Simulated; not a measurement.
Calculated with an electronic-structure code (gas phase, PBE0-D4/def2-TZVP geometries, no zero-point term in ΔE). CBS: MP2 limit from def2 TZ/QZ plus the TZ coupled-cluster correction, frozen cores. Functionals use def2-TZVPP. HSE06 is defined as in plane-wave codes. def2 core potentials past Kr. For Ge, Se, Te outer-core shells are correlated without core-valence functions, which leaves a few kJ/mol of doubt a bond. Scalar relativity is left out up to krypton.

`[CH3][GeH2][TeH]` + `C#CC=[Se]` → `[Se]=C[TeH]` + `C#[C][GeH2][CH3]`  (redistribution)

Is it downhill or uphill in electronic energy at CCSD(T)/CBS, and by how much? (An estimate is asked.)

Computed: Uphill: ΔE = +0.55 eV.

What do these levels give: LDA (SPW92), revPBE-D4, BLYP-D4, r2SCAN-D4, ωB97M-V, PBE, HSE06, CAM-B3LYP, RPA@PBE/def2-TZVPP, HF/def2-SVP, SCS-MP2/def2-TZVPP, MP2/CBS(def2)? (An estimate is asked.)

The calculation gave: LDA (SPW92) 0.73, revPBE-D4 0.65, BLYP-D4 0.64, r2SCAN-D4 0.65, ωB97M-V 0.61, PBE 0.67, HSE06 0.71, CAM-B3LYP 0.65, RPA@PBE/def2-TZVPP 0.42, HF/def2-SVP 0.82, SCS-MP2/def2-TZVPP 0.49, MP2/CBS(def2) 0.55 eV.

Largest T1 diagnostic among the species: 0.016.

From BLYP to BHLYP (50 % exact exchange), in def2-TZVPP and without D4, ΔE moves by +0.05 eV. In def2-TZVPP, CCSD(T) changes the Hartree–Fock value by −0.15 eV (the triples alone add −0.02 eV) and MP2 changes it by −0.15 eV. At CCSD(T), def2-SVP lies +0.21 eV from the extrapolated value and def2-TZVPP −0.03 eV.

Wall-clock times of runs on species here (5 to 10 atoms): revPBE-D4/def2-TZVPP single point (4 runs), 1.6 to 2.1 s each; PBE0-D4/def2-TZVPP single point (4 runs), 2.4 to 2.8 s each; wB97M-V/def2-TZVPP single point (4 runs), 9.5 to 11 s each; PBE0-D4/def2-TZVP vibrational analysis (4 runs), 64 s to 1.9 min each. They ran on 2 to 4 threads of Arm Neoverse V1 or Arm Neoverse V2 (where recorded). Some hosts were shared, so the times are rough. The program was a development build.
